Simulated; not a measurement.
Reactions of CH6BGaO, SMILES `[BH2][GaH][O]C`.

Computed with an electronic-structure code on PBE0-D4/def2-TZVP structures; ΔE is electronic, products minus reactants. CCSD(T)/CBS adds triple-zeta CCSD(T) − MP2 to the extrapolated MP2 energy (def2 sets, frozen cores). This one scheme is used for every species, atoms too. For atomizations the MP2-based limit and the directly extrapolated one differ by several kJ/mol either way, and by 10 to 25 for some Ge, Se and Sn compounds, so smaller differences from it don't rank the levels. Functionals use def2-TZVPP. B3LYP here is the variant with VWN-RPA as its local correlation; programs differ in this. No spin–orbit coupling; open shells (•) take unrestricted orbitals. Spin–orbit coupling would lower the free atoms: a little for B, C, O; clearly for Ga. Bonds to Ga, Se are less sure, by a few kJ/mol each and by 10 to 20 or more in all where they break to atoms, as the def2 sets lack core-valence functions. Scalar relativity is left out up to krypton. One conformer a species, not always the lowest.

```tsv
reaction	CCSD(T)/CBS(def2) (eV)
`[BH2][GaH][O]C` → `[BH2]`• + `C[O][GaH]`•	?
`[BH2][GaH][O]C` + `CN[SiH2]S` → `BN(C)[SiH2]S` + `C[O][GaH2]`	-1.58
`[BH2][GaH][O]C` + `C[SeH]` → `[BH2][GaH][Se]C` + CH₃OH	-0.54
`[BH2][GaH][O]C` + `N=CCl` → `B/N=C\Cl` + `C[O][GaH2]`	-1.33
`[BH2][GaH][O]C` → `[BH2][GaH2]` + `C=O`	?
`[BH2][GaH][O]C` → B• + C• + Ga• + 6 H• + O•	33.88
`[BH2][GaH][O]C` + `CN([SiH3])[SiH3]` → `BN([SiH3])[SiH3]` + `C[O][GaH][CH3]`	-2.27
```

Q: Fill in the missing values. (Best estimate.)

A: Computed: `[BH2][GaH][O]C` → `[BH2]`• + `C[O][GaH]`•: +3.56 eV; `[BH2][GaH][O]C` → `[BH2][GaH2]` + `C=O`: +1.83 eV.

Largest T1 diagnostic: 0.018, for `C[O][GaH]`•.

Wall-clock times of runs on species here (3 to 13 atoms): PBE0-D4/def2-TZVPP single point (16 runs), 0.35 to 4.9 s each; PBE0-D4/def2-TZVP relaxation (16 runs), 2.3 to 72 s each; PBE0-D4/def2-TZVP vibrational analysis (15 runs), 1.7 s to 3.5 min each; CCSD(T)/def2-TZVPP single point (16 runs), 1 s to 6.3 min each. They ran on 2 to 4 threads of various AMD EPYC, Arm Neoverse and Intel Xeon processors (where recorded). Some hosts were shared with other jobs. The program was a development build.
